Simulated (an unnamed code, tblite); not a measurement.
Cost and result up the ladder for Cu(NCMe)(OH) (C₂H₄CuNO) (9 atoms). Total charge 0; singlet. Geometry: r2SCAN-D4/def2-SVP.

```xyz
9

Cu    1.857    0.836    0.767
N     0.348    0.181    0.072
C    -0.640   -0.251   -0.374
C    -1.865   -0.788   -0.926
H    -1.907   -0.598   -2.010
H    -2.741   -0.316   -0.454
H    -1.919   -1.875   -0.759
O     3.365    1.518    1.377
H     3.502    1.293    2.306
```

The unnamed code on 4 threads of Intel Xeon 6975P-C on a shared host; xTB runs through tblite. Times are rough, summed over both states, and most runs start from the orbitals of an earlier one. PBE0-D4/def2-TZVP serves as the yardstick here, not as an exact answer. The other state is a doublet.

The xTB rows come from tblite.

Raw xTB energies of ions are shifted by several eV.

```tsv
level	functions	vertical IE (eV)	difference from PBE0-D4/def2-TZVP (eV)
PBE0-D4/def2-TZVP	193	7.86	0.00
GFN2-xTB	29	12.79	4.93
r2SCAN-D4/def2-TZVP	193	7.85	-0.01
PBE-D4/def2-TZVP	193	7.96	0.10
GFN1-xTB	33	12.80	4.94
```

**Question.** Estimate how long each takes.

**Answer.** PBE-D4/def2-TZVP 3.1 s; r2SCAN-D4/def2-TZVP 5.1 s; PBE0-D4/def2-TZVP 8 s. On shared hardware such times vary by a factor of up to 3.
